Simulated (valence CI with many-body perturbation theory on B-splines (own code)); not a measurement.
**Sg LXXXIV in brief**

Computed by configuration interaction combined with many-body perturbation theory (CI+MBPT): five valence electrons over a frozen Dirac-Fock core [Ar], a basis of 7 s, 7 p, 8 d, 6 f, 4 g, 1 h functions for each j, with the one-electron correlation potential Σ1, the two-electron term Σ2, the three-electron term Σ3, Breit, model QED; selected CI, second order for the rest (own B-spline code, finite nucleus).

The last digits are not significant, and no measured levels were compared; by estimate large intervals hold to a few tenths of a per cent, small ones and those within an open d or f shell to about a per cent. The list stops below the first excitations out of the core. Only levels of the ground parity were solved; by the run's estimate the other parity begins above the list, which can be wrong where configurations are misplaced.

Levels are named by their leading jj configuration (3d3/2^4 stands for four electrons in 3d with j = 3/2), which in mixed levels can hold well under half, so a name can repeat and another be missing.

Rates and lifetimes use the calculated energies. Strong lines usually hold to 10 to 20 %, long lifetimes can be off by a factor of two.

(1) What is the ground level?

(2) What is the ionisation energy?

(3) How well does LS coupling describe the low levels?

## Answers

(1) (3d3/2^4 3d5/2) J=5/2, composition 29 % 3d⁵ ²D + 21 % 3d⁵ ²F + 21 % 3d⁵ ⁴P, g = 1.194.

(2) 11709 eV; NIST lists 11710 ± 190 eV (theoretical).

(3) Among the lowest 8 levels the leading LS term, summed over configurations, holds 36 % on average. For single configurations the figures are 36 % in LS and 100 % in jj coupling. Terms mix most in the J = 5/2 level at 2951.4 × 10³ cm⁻¹, where the leading one holds 27 %.

Time and hardware: the calculation behind this took 50 s on one thread of Arm Neoverse N1. The host was shared with other jobs.
